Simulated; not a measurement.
Results at the PBE0-D4/def2-TZVP geometry: HOMO energy (PBE0/def2-TZVPP) -7.19 eV; HOMO–LUMO gap (B3LYP/def2-TZVPP) 6.85 eV; zero-point energy (PBE0-D4/def2-TZVP) 293.8 kJ/mol.

(1) Which molecule gave them?
A. `CC1(C)C=C1`
B. `C#CCCC`
C. `CC(=S)[SiH](F)Cl`
D. `C=C/C=C\C`

Answers

(1) A. The others give `C#CCCC`: -7.65, 8.10, 297.5; `C=C/C=C\C`: -6.48, 5.41, 298.3; `CC(=S)[SiH](F)Cl`: -6.81, 3.50, 152.8.

B3LYP here is the variant with VWN-RPA as its local correlation; programs differ in this.

Wall-clock times of runs on species here: PBE0-D4/def2-TZVP vibrational analysis (4 runs), 1.7 to 8 min each. They ran on 4 threads of various Arm Neoverse and Intel Xeon processors (where recorded). Some shared hosts; development build.
